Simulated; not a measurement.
Onium cations: PBE0-D4/def2-TZVP single points on relaxed structures, gas phase. Core potentials for I, no spin–orbit coupling. The structures are stationary points that may keep the symmetry of their start.

```json
{"species": "bis(4-fluorophenyl)iodonium (C12H8F2I⁺)", "atoms": "23", "state": "singlet", "geometry": "r2SCAN-D4/def2-SVP", "HOMO (eV)": "-11.23", "LUMO (eV)": "-6.04", "gap (eV)": "5.19", "point group (within 0.1 Å)": "C2"}
{"species": "phenacyltetrahydrothiophenium (C12H15OS⁺)", "atoms": "29", "state": "singlet", "geometry": "PBE-D4/def2-SVP", "HOMO (eV)": "-10.60", "LUMO (eV)": "-5.45", "gap (eV)": "5.15", "point group (within 0.1 Å)": "–"}
```

Estimate the rows for diphenyliodonium (C12H10I⁺) (singlet, PBE-D4/def2-SVP geometry).


```json
{"species": "diphenyliodonium (C12H10I⁺)", "atoms": "23", "state": "singlet", "geometry": "PBE-D4/def2-SVP", "HOMO (eV)": "-11.29", "LUMO (eV)": "-5.97", "gap (eV)": "5.32", "point group (within 0.1 Å)": "–"}
```

The gap (eV) runs from 5.15 (phenacyltetrahydrothiophenium) to 5.32 (diphenyliodonium).

Timing: 6 of the runs behind this (inputs of 23 to 29 atoms) took 9 s to 3 min of wall time each (median 39 s), on 4 threads of various Arm Neoverse and Intel Xeon processors. The hosts were shared with other jobs. The program was a development build.
